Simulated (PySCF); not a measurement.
States of one metal complex from SC-NEVPT2 in the d shell, PySCF, above the ground state:

```json
{"2S+1": "2", "degeneracy": "1", "energy / cm⁻¹": "0", "f (electric dipole)": "–"}
{"2S+1": "2", "degeneracy": "1", "energy / cm⁻¹": "55", "f (electric dipole)": "0"}
{"2S+1": "2", "degeneracy": "1", "energy / cm⁻¹": "4307", "f (electric dipole)": "0"}
{"2S+1": "2", "degeneracy": "1", "energy / cm⁻¹": "5708", "f (electric dipole)": "0"}
{"2S+1": "2", "degeneracy": "1", "energy / cm⁻¹": "5757", "f (electric dipole)": "0"}
```

Question: Which of these complexes, all computed at model or optimised geometries, gave the data?
A. [TiBr4]- (d1, tetrahedral)
B. Cu(SH)2 (d9, linear)
C. [Cr(OH)6]- (d1, octahedral)
D. [Cu(NCH)5]2+ (d9, square pyramidal)

Answer: B. Cu(SH)2 (d9, linear) has 2Ag, then 2Bg at 55, 2Ag at 4307 cm⁻¹ (NEVPT2). The others: [Cr(OH)6]- (d1, octahedral) has 2Eg (from 2T2g), then 2Ag (from 2T2g) at 806, 2Eg at 32716 cm⁻¹ (NEVPT2); [TiBr4]- (d1, tetrahedral) has 2E, then 2T2 at 5526 cm⁻¹ (NEVPT2); [Cu(NCH)5]2+ (d9, square pyramidal) has 2B1, then 2A1 at 6084, 2B2 at 9440 cm⁻¹ (NEVPT2).

The d shell alone is too small an active space for Cu(SH)2 (Cu(II) with such soft donors has much ligand-hole, Cu(I)-like character): its levels, fitted parameters, g values and moments show what this model gives and aren't sound predictions.

The d shell alone is too small an active space for [Cr(OH)6]- (an active orbital has only 0.62 squared overlap with the free ion's shell): its levels, fitted parameters, g values and moments show what this model gives and aren't sound predictions.

On Cu(SH)2: 2Bg (55 cm⁻¹) lies within 300 cm⁻¹ of 2Ag at NEVPT2 level, inside the method's error: their order is undecided. NEVPT2 lifts 2Ag from 2555 to 4307 cm⁻¹; on the d shell alone such lifts tend to overshoot.

Timing: 4 timed runs behind this (inputs of 5 to 16 atoms) took 3.3 to 34 s of wall time each, on one thread of various Arm Neoverse and Intel Xeon processors. The hosts were shared, so the times are rough.
